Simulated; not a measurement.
A set of 12 reactions (substitution), with CCSD(T)/CBS values in kJ/mol:

```json
{"reaction": "`BNCC=C` + `[NH2][InH2]` → `C=C[NH][InH2]` + `BNC`", "ΔE": "10.7"}
{"reaction": "`C[CH](C)[GaH][CH](C)C` + `[NH2][Ga]([Cl])[Cl]` → `CC(C)[NH][Ga]([Cl])[Cl]` + `C[CH](C)[GaH2]`", "ΔE": "35.5"}
{"reaction": "`C[CH](C)[GaH][CH](C)C` + `NB(N)O` → `CC(C)OB(N)N` + `C[CH](C)[GaH2]`", "ΔE": "46.2"}
{"reaction": "`CC(C)S[SiH3]` + `CN[SiH2]Cl` → `CC(C)N(C)[SiH2]Cl` + `[SiH3]S`", "ΔE": "12.5"}
{"reaction": "`C=CCC(C)C` + `BN` → `BNC=C` + `CC(C)C`", "ΔE": "5.7"}
{"reaction": "`BC[SiH3]` + `OBS` → `BCSBO` + SiH₄", "ΔE": "39.6"}
{"reaction": "`C=C(N)CN` + HI → `C=C(N)I` + CH₃NH₂", "ΔE": "33.0"}
{"reaction": "`I[SiH2]C1=NC1` + H₂Se → `[SeH]C1=NC1` + `[SiH3]I`", "ΔE": "39.1"}
{"reaction": "`C[CH](C)[SnH2][CH](C)C` + `[NH2][Cd][OH]` → `CC(C)[O][Cd][NH2]` + `C[CH](C)[SnH3]`", "ΔE": "48.3"}
{"reaction": "`C[O][Sn]([CH3])([F])[S]C` + `Sc1ccccc1` → `CSc1ccccc1` + `C[O][Sn]([CH3])([F])[SH]`", "ΔE": "-15.3"}
{"reaction": "`NCC[SiH2]N` + CH₃NH₂ → `CNCCN` + `N[SiH3]`", "ΔE": "52.3"}
{"reaction": "`FCC[SiH2]Cl` + H–F → `FCF` + `C[SiH2]Cl`", "ΔE": "19.1"}
```

Isolated molecules relaxed with PBE0-D4/def2-TZVP; ΔE leaves out vibrations. CCSD(T)/CBS adds triple-zeta CCSD(T) − MP2 to the extrapolated MP2 energy (def2 sets, frozen cores). This one scheme is used for every species. DFT in def2-TZVPP. B3LYP here is the variant with VWN-RPA as its local correlation; programs differ in this. def2 core potentials past Kr. For Cd, Ga, I, In, Se, Sn outer-core shells are correlated without core-valence functions, which leaves a few kJ/mol of doubt a bond. Scalar relativity is left out up to krypton. One conformer a species, not always the lowest. Close contacts that the SMILES don't draw, and that count in the energies: S···B 2.14 Å in `BCSBO`.

Question: Give the mean, mean absolute and largest difference (level minus CCSD(T)/CBS, kJ/mol) for: PBE-D4, r2SCAN-D4, PBE0-D4, B3LYP-D4, ωB97X-V, B2PLYP, PBE, r2SCAN, HF/def2-TZVPP, SCS-MP2/def2-TZVPP, CCSD/def2-TZVPP, CCSD(T)/def2-TZVPP, HF/def2-QZVPP, CCSD/CBS(def2). (An estimate is asked.)

Answer: Computed: 
```json
{"level": "PBE-D4", "mean": "-7.2", "mean absolute": "7.5", "largest": "-13.7"}
{"level": "r2SCAN-D4", "mean": "-7.2", "mean absolute": "7.8", "largest": "-19.6"}
{"level": "PBE0-D4", "mean": "-5.3", "mean absolute": "6.3", "largest": "-14.3"}
{"level": "B3LYP-D4", "mean": "-6.1", "mean absolute": "6.8", "largest": "-16.4"}
{"level": "ωB97X-V", "mean": "-5.7", "mean absolute": "7.5", "largest": "-18.6"}
{"level": "B2PLYP", "mean": "-5.4", "mean absolute": "6.6", "largest": "-15.3"}
{"level": "PBE", "mean": "-8.1", "mean absolute": "9.1", "largest": "-17.8"}
{"level": "r2SCAN", "mean": "-7.6", "mean absolute": "8.5", "largest": "-21.4"}
{"level": "HF/def2-TZVPP", "mean": "-6.7", "mean absolute": "15.0", "largest": "-33.9"}
{"level": "SCS-MP2/def2-TZVPP", "mean": "-2.9", "mean absolute": "3.1", "largest": "-6.6"}
{"level": "CCSD/def2-TZVPP", "mean": "-2.5", "mean absolute": "5.2", "largest": "-12.5"}
{"level": "CCSD(T)/def2-TZVPP", "mean": "-3.1", "mean absolute": "4.0", "largest": "-11.2"}
{"level": "HF/def2-QZVPP", "mean": "-6.6", "mean absolute": "14.9", "largest": "34.1"}
{"level": "CCSD/CBS(def2)", "mean": "0.7", "mean absolute": "1.6", "largest": "7.9"}
```

The largest T1 diagnostic in the set is 0.016, for `[NH2][InH2]` (customary mark 0.02).

CCSD(T)/CBS is a level of theory with its own doubt, and the functionals carry their triple-zeta basis error, so these figures describe this set and don't rank the functionals.

Wall times of runs on species here (2 to 23 atoms): PBE-D4/def2-TZVPP single point (45 runs), 0.2 to 11 s each on 2 to 6 threads, plus one NVIDIA H100 GPU for 12 of the runs; B3LYP-D4/def2-TZVPP single point (45 runs), 0.25 to 20 s each on 2 to 6 threads, plus one NVIDIA H100 GPU for 12 of the runs; wB97X-V/def2-TZVPP single point (45 runs), 0.4 to 21 s each on 2 to 6 threads, plus one NVIDIA H100 GPU for 12 of the runs; CCSD(T)/def2-QZVPP single point (8 runs), 0.75 to 49 s each on 2 to 4 threads, plus one NVIDIA H100 GPU for one of the runs; PBE0-D4/def2-TZVP relaxation (45 runs), 0.76 s to 1.9 min each on 2 to 6 threads, plus one NVIDIA H100 GPU for 12 of the runs; PBE0-D4/def2-TZVP vibrational analysis (33 runs), 1.2 s to 4.8 min each on 2 to 4 threads, plus one NVIDIA H100 GPU for 4 of the runs. They ran on various AMD EPYC, Arm Neoverse and Intel Xeon processors (where recorded). Some hosts and some GPUs were shared, and the program was a development build.
